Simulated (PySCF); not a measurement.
NMR data simulated for an unnamed compound:

¹H NMR (500 MHz, computed): δ 6.78 (br s, 1H), 5.07 (m, 2H), 4.91 (s, 2H).

¹³C{¹H} NMR (computed): δ 174.0 (C), 138.8 (C), 66.3 (CH2).

- GFN2-xTB geometry
- shielding tensors at PBE0/pcSseg-1 (GIAO)
- program: PySCF 2.14.0 with density-fitted response routines
- averaged over atoms made equivalent by symmetry, fast rotation or ring inversion, no solvent, one conformer, no relativistic terms

Scale: ¹H and ¹³C vs TMS (reference shieldings calculated alike).

Problem. Which of these does the molecule contain: a heteroaromatic ring, a non-aromatic C=C double bond, a CH3CH2 unit, a carboxylic acid, a Si–H bond, an OH group?

Solution. 
- A heteroaromatic ring: no.
- A non-aromatic C=C double bond: no.
- A CH3CH2 unit: no.
- A carboxylic acid: yes (δC 174.0; δH 6.78 (br s)).
- A Si–H bond: yes (δH 5.07 (m)).
- An OH group: yes (δH 6.78 (br s)).

The data belong to `O=C(O)CO[SiH2]C(F)(F)F`, C$_{3}$H$_{5}$F$_{3}$O$_{3}$Si; they needn't prove each group on their own.

Carbon signals by region: 1 in the far downfield region (above 160 ppm), 1 in the sp2 and nitrile region (100–160 ppm), 1 at 50–100 ppm. Above 160 ppm: 174.0, carboxylic acid carbon.

OH/NH shifts are gas-phase values; hydrogen bonding in solution moves them, usually downfield. Splittings by ¹⁹F in the carbon and heteronuclear signals aren't shown, as no couplings were computed. Shifts are as computed. Against solution values, carbons near 30 ppm lie about +3 ppm off and those near 130 ppm about +5 ppm. Of 1309 compounds with measured shifts, 239 miss one by over three times the rms of a fit or turn the order of signals round; such compounds aren't used in these exercises. Hydrogen bonding in solution deshields acid and N–H amide carbonyl carbons by as much as 10 ppm beyond these values. Multiplicities follow the n + 1 count of equivalent neighbours, as no J values were calculated; m marks all less simple cases, F and P coupling included.

The PBE0/pcSseg-1 NMR shielding run behind this (15 atoms in its input) took 54 s of wall time on one thread of Arm Neoverse V1, with a peak memory of 0.83 GiB. The host was shared with other jobs.
